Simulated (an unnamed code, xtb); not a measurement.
**C2H7Al2+: which of two structures lies lower**

We compare I, a singlet given by its coordinates, with II, a singlet given by its coordinates. Both are isolated ions in the gas phase, relaxed with PBE0-D3(BJ)/pcseg-1.

I (Å):

```json
{"atom": "C", "x (Å)": "-0.5699", "y (Å)": "-2.9722", "z (Å)": "0.7417"}
{"atom": "C", "x (Å)": "0.8820", "y (Å)": "2.0608", "z (Å)": "-1.4944"}
{"atom": "Al", "x (Å)": "-0.4987", "y (Å)": "-1.4266", "z (Å)": "-0.3989"}
{"atom": "Al", "x (Å)": "-0.4157", "y (Å)": "0.7239", "z (Å)": "-2.0071"}
{"atom": "H", "x (Å)": "-0.2042", "y (Å)": "-2.7393", "z (Å)": "1.7527"}
{"atom": "H", "x (Å)": "-1.5992", "y (Å)": "-3.3492", "z (Å)": "0.8362"}
{"atom": "H", "x (Å)": "0.0490", "y (Å)": "-3.7896", "z (Å)": "0.3427"}
{"atom": "H", "x (Å)": "-1.4771", "y (Å)": "0.5569", "z (Å)": "-3.1592"}
{"atom": "H", "x (Å)": "1.9018", "y (Å)": "1.6519", "z (Å)": "-1.4677"}
{"atom": "H", "x (Å)": "0.8735", "y (Å)": "2.8991", "z (Å)": "-2.2037"}
{"atom": "H", "x (Å)": "0.6734", "y (Å)": "2.4653", "z (Å)": "-0.4938"}
```

Close contacts (Å): C1–Al3 1.92, C2–Al4 1.93, Al3–Al4 2.69, C1–H5 1.10, C1–H6 1.10, C1–H7 1.10, C2–H9 1.10, C2–H10 1.10, C2–H11 1.10, Al4–H8 1.58.

II (Å):

```xyz
11

C     0.6123    0.6386    0.2403
C    -0.2434   -1.1865   -2.0280
Al   -1.1519   -0.2212   -0.6256
Al    1.2822   -0.0589   -1.6744
H     1.6596    0.3810    0.5019
H     0.1176    0.2781    1.1660
H    -2.4521    0.2824    0.0761
H    -0.0027   -2.1933   -1.6253
H    -0.6643   -1.3420   -3.0286
H     0.5731    1.7364    0.3192
H     2.6189    0.6201   -2.1088
```

Close contacts (Å): C1–Al3 2.15, C1–Al4 2.15, C2–Al3 1.93, C2–Al4 1.93, Al3–Al4 2.66, C1–H5 1.11, C1–H6 1.11, C1–H10 1.10, C2–H8 1.11, C2–H9 1.10, Al3–H7 1.56, Al4–H11 1.56.

**Question.** Which of the two would you expect CCSD(T)/def2-SVP + ΔMP2/def2-TZVPP electronic energies to favour?

**Answer.** Structure I; the calculation gives E(II) − E(I) = +4.2 kcal/mol.

The same difference at several levels:

| level | geometry | E(II) − E(I) (kcal/mol) | departure from the last row (kcal/mol) | job, with rough time for the two |
| --- | --- | --- | --- | --- |
| PBE0-D3(BJ)/pcseg-1 | PBE0-D3(BJ)/pcseg-1 | +6.4 | +2.2 | optimisation, 53 s |
| HF/def2-SVP | PBE0-D3(BJ)/pcseg-1 | +11.2 | +7.0 | part of the CCSD(T) run |
| MP2/def2-SVP | PBE0-D3(BJ)/pcseg-1 | +2.9 | −1.3 | part of the CCSD(T) run |
| CCSD(T)/def2-SVP | PBE0-D3(BJ)/pcseg-1 | +5.9 | +1.8 | single point |
| CCSD(T)/def2-SVP + ΔMP2/def2-TZVPP | PBE0-D3(BJ)/pcseg-1 | +4.2 |  | single point, 12 s |

The levels shown agree on the order. The largest departure from CCSD(T)/def2-SVP + ΔMP2/def2-TZVPP is that of HF/def2-SVP, 7.0 kcal/mol. A small imaginary or near-zero mode remains, so no thermal terms are given. Levels run at GFN2-xTB geometries aren't shown. The last row adds to CCSD(T) the change of the MP2 difference between the two basis sets, here −1.8 kcal/mol.

The correlated steps freeze 12 core orbitals. Codes used: unnamed code; the last row on 2 threads of Arm Neoverse V2 on a shared host.

Hardware: 14 timed runs behind this (inputs of 11 atoms), on 2 threads of Arm Neoverse V2. The machines were shared, and the unnamed code was a development build.
